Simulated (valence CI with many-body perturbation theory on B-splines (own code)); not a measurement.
## Level structure of Cn XCIX

Method: configuration interaction combined with many-body perturbation theory (CI+MBPT): four valence electrons over a frozen Dirac-Fock core [Ne], radial functions for each j: 9 s, 9 p, 8 d, 6 f, 3 g, 1 h, with the one-electron correlation potential Σ1, the two-electron term Σ2, the three-electron term Σ3, Breit, model QED; selected CI, second order for the rest, scaled by the run's own slope (own B-spline code, finite nucleus).

The last digits are not significant, and no measured levels were compared; by estimate large intervals hold to a few tenths of a per cent, small ones and those within an open d or f shell to about a per cent. The start configuration was taken from a lighter ion of the sequence.

Levels 1 to 45 of 45, with energies above the lowest level, (3s^2 3p1/2^2) J=0. "Leading %" is the weight of the configuration and term that name the level; weights of strongly mixed levels are sums over their largest components and can fall short, so below about 35 % the name and the second component can differ from the true leading terms, or belong to a minority configuration. In the jj column 3d3/2^4 stands for four electrons in 3d with j = 3/2. Lifetimes count E1, E2, E3, M1 and M2 decay at the calculated energies, and are blank where another channel may lead or the interval is too uncertain; long ones can be off by a factor of two.

| No. | Configuration | Term | J | E (× 10³ cm⁻¹) | Leading % | g | Lifetime | Second component | Leading jj |
| --- | --- | --- | --- | --- | --- | --- | --- | --- | --- |
| 1 | 3s2.3p2 | 3P | 0 | 0.00 | 67 |  |  | 33 % 3s2.3p2 1S | 3s^2 3p1/2^2 (100 %) |
| 2 | 3s2.3p2 | 3P | 1 | 24057 | 100 | 1.471 | 7.27 ps |  | 3s^2 3p1/2 3p3/2 (100 %) |
| 3 | 3s2.3p2 | 1D | 2 | 24160 | 66 | 1.129 | 51.2 ps | 34 % 3s2.3p2 3P | 3s^2 3p1/2 3p3/2 (100 %) |
| 4 | 3s.3p3 | 3P° | 2 | 26724 | 48 | 1.451 | 12.4 ps | 23 % 3s.3p3 5S° | 3s 3p1/2^2 3p3/2 (97 %) |
| 5 | 3s.3p3 | 1P° | 1 | 27010 | 23 | 1.028 | 39.5 fs | 20 % 3s.3p3 3D° | 3s 3p1/2^2 3p3/2 (70 %) |
| 6 | 3s2.3p.3d | 3F° | 2 | 27064 | 73 | 0.745 | 30.2 ps | 19 % 3s2.3p.3d 1D° | 3s^2 3p1/2 3d3/2 (97 %) |
| 7 | 3s2.3p.3d | 3D° | 1 | 27829 | 36 | 0.902 | 3.01 fs | 23 % 3s2.3p.3d 1P° | 3s^2 3p1/2 3d3/2 (70 %) |
| 8 | 3s.3p2.3d | 3D | 1 | 29809 | 49 | 0.459 | 6.74 ps | 33 % 3s.3p2.3d 5F | 3s 3p1/2^2 3d3/2 (100 %) |
| 9 | 3s.3p2.3d | 3D | 2 | 29922 | 30 | 1.072 | 5.20 ps | 16 % 3s.3p2.3d 3F | 3s 3p1/2^2 3d3/2 (100 %) |
| 10 | 3s2.3p.3d | 3P° | 2 | 31744 | 48 | 1.261 | 281 fs | 35 % 3s2.3p.3d 3D° | 3s^2 3p1/2 3d5/2 (100 %) |
| 11 | 3s2.3p.3d | 3F° | 3 | 31785 | 46 | 1.077 | 327 fs | 32 % 3s2.3p.3d 1F° | 3s^2 3p1/2 3d5/2 (100 %) |
| 12 | 3s.3p2.3d | 3D | 3 | 34422 | 40 | 1.304 | 323 fs | 16 % 3s.3p2.3d 5D | 3s 3p1/2^2 3d5/2 (100 %) |
| 13 | 3s.3p2.3d | 3D | 2 | 34638 | 27 | 1.029 | 300 fs | 23 % 3s.3p2.3d 3F | 3s 3p1/2^2 3d5/2 (100 %) |
| 14 | 3s2.3p2 | 3P | 2 | 48367 | 66 | 1.298 | 1.77 ps | 33 % 3s2.3p2 1D | 3s^2 3p3/2^2 (99 %) |
| 15 | 3s2.3p2 | 1S | 0 | 48646 | 66 |  | 2.15 ps | 33 % 3s2.3p2 3P | 3s^2 3p3/2^2 (99 %) |
| 16 | 3s.3p3 | 3D° | 2 | 50612 | 50 | 1.489 | 32.4 fs | 43 % 3s.3p3 5S° | 3s 3p1/2 3p3/2^2 (94 %) |
| 17 | 3s.3p3 | 3D° | 3 | 50885 | 95 | 1.284 | 46.2 fs |  | 3s 3p1/2 3p3/2^2 (95 %) |
| 18 | 3s.3p3 | 3P° | 0 | 50982 | 77 |  | 32.1 fs | 22 % 3s2.3p.3d 3P° | 3s 3p1/2 3p3/2^2 (77 %) |
| 19 | 3s.3p3 | 1D° | 2 | 51150 | 46 | 1.101 | 15.1 fs | 20 % 3s2.3p.3d 3D° | 3s 3p1/2 3p3/2^2 (60 %) |
| 20 | 3s.3p3 | 3P° | 1 | 51200 | 22 | 1.216 | 22.4 fs | 19 % 3s.3p3 3S° | 3s 3p1/2 3p3/2^2 (68 %) |
| 21 | 3s.3p3 | 3P° | 1 | 51417 | 36 | 1.296 | 4.69 fs | 25 % 3s.3p3 3S° | 3s 3p1/2 3p3/2^2 (99 %) |
| 22 | 3s2.3p.3d | 3F° | 3 | 51680 | 50 | 1.047 | 7.03 fs | 38 % 3s2.3p.3d 1F° | 3s^2 3p3/2 3d3/2 (95 %) |
| 23 | 3s2.3p.3d | 3P° | 0 | 51858 | 77 |  | 4.31 fs | 22 % 3s.3p3 3P° | 3s^2 3p3/2 3d3/2 (77 %) |
| 24 | 3s2.3p.3d | 3P° | 1 | 51859 | 36 | 1.119 | 3.28 fs | 27 % 3s2.3p.3d 3D° | 3s^2 3p3/2 3d3/2 (67 %) |
| 25 | 3s.3p3 | 1D° | 2 | 51880 | 31 | 1.033 | 2.73 fs | 30 % 3s2.3p.3d 3D° | 3s^2 3p3/2 3d3/2 (54 %) |
| 26 | 3s.3p2.3d | 5F | 2 | 53473 | 36 | 1.062 | 165 fs | 16 % 3s.3p2.3d 3F | 3s 3p1/2 3p3/2 3d3/2 (89 %) |
| 27 | 3s.3p2.3d | 5D | 0 | 53541 | 77 |  | 777 fs | 14 % 3s.3p2.3d 3P | 3s 3p1/2 3p3/2 3d3/2 (97 %) |
| 28 | 3s.3p2.3d | 5D | 1 | 53566 | 47 | 1.063 | 227 fs | 24 % 3s.3p2.3d 5F | 3s 3p1/2 3p3/2 3d3/2 (100 %) |
| 29 | 3s.3p2.3d | 5F | 3 | 53644 | 38 | 1.084 | 193 fs | 36 % 3s.3p2.3d 3F | 3s 3p1/2 3p3/2 3d3/2 (100 %) |
| 30 | 3s.3p2.3d | 3G | 4 | 53884 | 34 | 1.104 | 2.81 ps | 24 % 3s.3p2.3d 1G | 3s 3p1/2 3p3/2 3d3/2 (99 %) |
| 31 | 3p4 | 3P | 2 | 53908 | 33 | 1.246 | 21.8 fs | 17 % 3p4 1D | 3p1/2^2 3p3/2^2 (50 %) |
| 32 | 3s.3p2.3d | 3F | 2 | 54054 | 49 | 0.894 | 14.4 fs | 11 % 3s2.3d2 3F | 3s 3p1/2 3p3/2 3d3/2 (83 %) |
| 33 | 3p4 | 1S | 0 | 54132 | 36 |  | 19.3 fs | 19 % 3p4 3P | 3p1/2^2 3p3/2^2 (55 %) |
| 34 | 3s.3p2.3d | 1F | 3 | 54201 | 28 | 1.036 | 5.93 fs | 25 % 3s.3p2.3d 3G | 3s 3p1/2 3p3/2 3d3/2 (100 %) |
| 35 | 3s.3p2.3d | 3D | 1 | 54285 | 29 | 1.019 | 5.44 fs | 13 % 3s.3p2.3d 5F | 3s 3p1/2 3p3/2 3d3/2 (100 %) |
| 36 | 3s.3p2.3d | 3F | 3 | 54307 | 26 | 1.097 | 5.99 fs | 21 % 3s.3p2.3d 3G | 3s 3p1/2 3p3/2 3d3/2 (100 %) |
| 37 | 3s.3p2.3d | 3D | 1 | 54326 | 33 | 1.328 | 5.85 fs | 24 % 3s.3p2.3d 5P | 3s 3p1/2 3p3/2 3d3/2 (100 %) |
| 38 | 3s.3p2.3d | 3D | 2 | 54405 | 17 | 1.211 | 3.93 fs | 12 % 3p4 3P | 3s 3p1/2 3p3/2 3d3/2 (82 %) |
| 39 | 3s2.3d2 | 3F | 2 | 54685 | 22 | 0.985 | 2.95 fs | 19 % 3s.3p2.3d 3F | 3s 3p1/2 3p3/2 3d3/2 (49 %) |
| 40 | 3s.3p2.3d | 3D | 1 | 54753 | 34 | 0.996 | 2.86 fs | 28 % 3s.3p2.3d 1P | 3s 3p1/2 3p3/2 3d3/2 (100 %) |
| 41 | 3s2.3d2 | 3P | 0 | 54807 | 24 |  | 3.58 fs | 23 % 3p4 1S | 3s^2 3d3/2^2 (37 %) |
| 42 | 3s2.3d2 | 3F | 2 | 55235 | 34 | 0.881 | 1.98 fs | 15 % 3s.3p2.3d 3F | 3s^2 3d3/2^2 (48 %) |
| 43 | 3s2.3d2 | 3P | 0 | 55587 | 35 |  | 1.82 fs | 31 % 3s.3p2.3d 3P | 3s^2 3d3/2^2 (56 %) |
| 44 | 3s2.3p.3d | 3F° | 4 | 55745 | 99 | 1.217 | 4.38 ps |  | 3s^2 3p3/2 3d5/2 (99 %) |
| 45 | 3s2.3p.3d | 1D° | 2 | 55898 | 45 | 1.186 | 363 fs | 42 % 3s2.3p.3d 3P° | 3s^2 3p3/2 3d5/2 (99 %) |

The ionisation energy to 3s2.3p 2P°_1/2 of the next ion comes out as 19338 eV. All 45 levels together are meant to be complete up to 56064 × 10³ cm⁻¹.

Timing: the run behind this took 49 s (wall time) on one thread of Arm Neoverse N1. The host was shared with other jobs.
